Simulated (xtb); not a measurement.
xtb input (GFN1-xTB):

```bash
xtb mol.xyz --gfn 1 --opt tight --chrg 1 --uhf 0
```
mol.xyz:
```
2

Sn    -0.00000000    -0.00000000    -0.99765710
Br     0.00000000     0.00000000     1.42522443
```

Output:

```
           -------------------------------------------------
          |                Calculation Setup                |
           -------------------------------------------------

           -------------------------------------------------
          |                 G F N 1 - x T B                 |
           -------------------------------------------------

        Reference                      10.1021/acs.jctc.7b00118
      * Hamiltonian:
        H0-scaling (s, p, d)           1.850000    2.250000    2.000000
        zeta-weighting                 0.000000
      * Dispersion:
        s8                             2.400000
        a1                             0.630000
        a2                             5.000000
        s9                             0.000000
      * Repulsion:
        kExp                           1.500000
        rExp                           1.000000
      * Coulomb:
        alpha                          2.000000
        third order                    atomic
        anisotropic                    false
      * Halogen bond correction:
        rad-scale                      1.300000
        damping                        0.440000

          ...................................................
          :                      SETUP                      :
          :.................................................:
          :  # basis functions                  20          :
          :  # atomic orbitals                  18          :
          :  # shells                            6          :
          :  # electrons                        10          :
          :  # halogen bonds                     0          :
          :  max. iterations                   250          :
          :  Hamiltonian                  GFN1-xTB          :
          :  restarted?                      false          :
          :  GBSA solvation                  false          :
          :  PC potential                    false          :
          :  electronic temp.          300.0000000     K    :
          :  accuracy                    1.0000000          :
          :  -> integral cutoff          0.2500000E+02      :
          :  -> integral neglect         0.1000000E-07      :
          :  -> SCF convergence          0.1000000E-05 Eh   :
          :  -> wf. convergence          0.2000000E-04 e    :
          :  Broyden damping             0.4000000          :
          :  net charge                          1          :
          :  unpaired electrons                  0          :
          ...................................................

 iter      E             dE          RMSdq      gap      omega  full diag
   1     -5.9103318 -0.591033E+01  0.845E+00    5.05       0.0  T
   2     -5.9198531 -0.952130E-02  0.297E+00    3.45       1.0  T
   3     -5.9254525 -0.559942E-02  0.410E+00    4.75       1.0  T
   4     -5.9418745 -0.164220E-01  0.110E-01    4.10       1.0  T
   5     -5.9418950 -0.205993E-04  0.262E-02    4.08       2.7  T
   6     -5.9418954 -0.382033E-06  0.232E-03    4.08      30.5  T
   7     -5.9418954 -0.114788E-07  0.307E-04    4.08     230.3  T
[...]
         4        2.0000           -0.6856473             -18.6574
         5        2.0000           -0.6856473             -18.6574 (HOMO)
         6                         -0.5431507             -14.7799 (LUMO)
         7                         -0.5431507             -14.7799
         8                         -0.4685090             -12.7488
         9                         -0.3837789             -10.4432
        10                         -0.3837789             -10.4432
       ...                                ...                  ...
        18                          0.2588608               7.0440
      -------------------------------------------------------------
                  HL-Gap            0.1424965 Eh            3.8775 eV
             Fermi-level           -0.6143990 Eh          -16.7186 eV

 SCC (total)                   0 d,  0 h,  0 min,  0.001 sec
 SCC setup                      ...        0 min,  0.000 sec (  2.479%)
 Dispersion                     ...        0 min,  0.000 sec (  0.603%)
 classical contributions        ...        0 min,  0.000 sec (  0.293%)
 integral evaluation            ...        0 min,  0.001 sec ( 41.472%)
 iterations                     ...        0 min,  0.000 sec ( 12.320%)
 molecular gradient             ...        0 min,  0.001 sec ( 38.671%)
 printout                       ...        0 min,  0.000 sec (  2.993%)

         :::::::::::::::::::::::::::::::::::::::::::::::::::::
         ::                     SUMMARY                     ::
         :::::::::::::::::::::::::::::::::::::::::::::::::::::
         :: total energy              -5.932341129353 Eh    ::
         :: gradient norm              0.000418975519 Eh/a0 ::
         :: HOMO-LUMO gap              3.877528419440 eV    ::
         ::.................................................::
         :: SCC energy                -5.939840289824 Eh    ::
         :: -> electrostatic           0.136660371027 Eh    ::
         :: repulsion energy           0.007973580835 Eh    ::
         :: dispersion energy         -0.000474420363 Eh    ::
         :: halogen bond corr.         0.000000000000 Eh    ::
         :: add. restraining           0.000000000000 Eh    ::
         :: total charge               1.000000000000 e     ::
         :::::::::::::::::::::::::::::::::::::::::::::::::::::

           -------------------------------------------------
          |                Property Printout                |
           -------------------------------------------------

    * Orbital Energies and Occupations

         #    Occupation            Energy/Eh            Energy/eV
      -------------------------------------------------------------
         1        2.0000           -1.2273283             -33.3973
         2        2.0000           -0.9428197             -25.6554
         3        2.0000           -0.6908122             -18.7980
         4        2.0000           -0.6856473             -18.6574
         5        2.0000           -0.6856473             -18.6574 (HOMO)
         6                         -0.5431507             -14.7799 (LUMO)
         7                         -0.5431507             -14.7799
         8                         -0.4685090             -12.7488
         9                         -0.3837789             -10.4432
        10                         -0.3837789             -10.4432
        11                         -0.3624643              -9.8632
        12                         -0.3624643              -9.8632
        13                         -0.3184194              -8.6646
        14                         -0.3184194              -8.6646
        15                         -0.2923985              -7.9566
        16                         -0.1840332              -5.0078
       ...                                ...                  ...
        18                          0.2588608               7.0440
      -------------------------------------------------------------
                  HL-Gap            0.1424965 Eh            3.8775 eV
             Fermi-level           -0.6143990 Eh          -16.7186 eV

  Mulliken/CM5 charges         n(s)   n(p)   n(d)
     1Sn    0.97333  0.96297   2.017  0.826  0.184
     2Br    0.02667  0.03703   1.939  5.056 -0.022

Wiberg/Mayer (AO) data.
largest (>0.10) Wiberg bond orders for each atom

 ---------------------------------------------------------------------------
     #   Z sym  total        # sym  WBO       # sym  WBO       # sym  WBO
 ---------------------------------------------------------------------------
     1  50 Sn   1.566 --     2 Br   1.566
     2  35 Br   1.566 --     1 Sn   1.566
 ---------------------------------------------------------------------------

Topologies differ in total number of bonds
Writing topology from bond orders to xtbtopo.mol

 dipole moment from electron density (au)
     X       Y       Z
   0.0000   0.0000  -3.2995  total (Debye):    8.387

           -------------------------------------------------
          |                Geometry Summary                 |
           -------------------------------------------------

      molecular mass/u    :      198.6136404
   center of mass at/Å    :        0.0000000      -0.0000000      -0.0270921
  moments of inertia/u·Å² :        0.0000000E+00   0.2903342E+03   0.2903342E+03
rotational constants/cm⁻¹ :             Infinity   0.5806286E-01   0.5806286E-01

optimized geometry written to: xtbopt.xyz

           -------------------------------------------------
          | TOTAL ENERGY               -5.932341129353 Eh   |
          | GRADIENT NORM               0.000418975519 Eh/α |
          | HOMO-LUMO GAP               3.877528419440 eV   |
Note: The following floating-point exceptions are signalling: IEEE_DIVIDE_BY_ZERO IEEE_DENORMAL
normal termination of xtb
           -------------------------------------------------

------------------------------------------------------------------------
------------------------------------------------------------------------
 total:
 SCF:
 ANC optimizer:
```
